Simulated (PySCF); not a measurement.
# Ni(AsH3)3(CO): computed shieldings and shifts

Ni(AsH3)3(CO), CH9As3NiO.

Bonds: Ni1-As2 2.260 Å, Ni1-As6 2.259 Å, Ni1-As10 2.260 Å, Ni1-C14 1.741 Å, C14-O15 1.151 Å. As2 carries H3, H4, H5; As6 carries H7, H8, H9; As10 carries H11, H12, H13.

GIAO calculations in PySCF on the PBE0-D3(BJ)/def2-SVP structure: isolated species, non-relativistic, equivalent atoms averaged; basis pcSseg-1 (pcSseg-2 on Ni).

(1) Give the isotropic shieldings (ppm) with B3LYP, PBE, PBE0.

(2) And the chemical shifts, against references computed in the same way?

(3) Which part of the shielding of As2/As6/As10 depends on the functional?

(4) What couplings does PBE/pcJ-1 (pcSseg-1 on As, pcSseg-1 on Ni) (without the spin–dipole term) give?

Results:

(1) 
| atoms | environment | B3LYP | PBE | PBE0 |
| --- | --- | --- | --- | --- |
| As2/As6/As10 | arsenic bonded to Ni, 3 H | 1663 | 1662 | 1710 |
| Ni1 | Ni bonded to C, 3 As | -1636 | -1499 | -1638 |
| O15 | oxygen bonded to C | -54.1 | -49.6 | -53.6 |
| C14 | carbon bonded to Ni, O | -27.0 | -17.3 | -23.2 |
| H3/H4/H5/H7/H8/H9/H11/H12/H13 | hydrogen on an arsenic bonded to Ni | 27.76 | 27.31 | 27.61 |
| HOMO–LUMO gap (eV) | – | 5.27 | 3.63 | 5.75 |

(2) 
| atoms | nucleus, reference | B3LYP | PBE | PBE0 |
| --- | --- | --- | --- | --- |
| As2/As6/As10 | $^{75}$As, AsH3 | 200 | 209 | 200 |
| O15 | $^{17}$O, H2O | 388.1 | 384.2 | 388.1 |
| C14 | $^{13}$C, TMS | 206.2 | 197.3 | 207.7 |
| H3/H4/H5/H7/H8/H9/H11/H12/H13 | $^{1}$H, TMS | 3.63 | 3.89 | 3.66 |

(3) Diamagnetic: B3LYP 2875, PBE 2876, PBE0 2876 ppm; paramagnetic: B3LYP -1212, PBE -1214, PBE0 -1166 ppm. The diamagnetic part, set mainly by inner electrons, hardly moves; the paramagnetic part goes with low-lying magnetically allowed excitations and carries the spread.

(4) $^{1}J$(C14,O15) = 32.3, $^{2}J$(H3,H4) = -8.0, $^{3}J$(H3,C14) = 4.5 Hz (averaged over equivalent pairs; isotopes $^{13}$C, $^{17}$O, $^{1}$H).

Relativistic effects, spin–orbit coupling among them, are left out; they matter for As and for the light atoms bonded to it. Unscaled 17O shifts of doubly bonded oxygen tend to come out too high, by tens of ppm or more. Experimental scales use liquid or dissolved standards, which lie at an offset from isolated H2O (liquid H2O: subtract about 36 ppm).

Run times: 4 timed runs behind this (inputs of 15 atoms) took 2.3 to 3.4 min of wall time each, on one thread of Arm Neoverse V1. Of these: PBE0/pcSseg-1 Ni:pcSseg-2 NMR shielding, 2.3 min; B3LYP/pcSseg-1 Ni:pcSseg-2 NMR shielding, 2.8 min; PBE/pcSseg-1 Ni:pcSseg-2 NMR shielding, 3.4 min. Each time covers all that its run computed. The hosts were shared with other jobs.
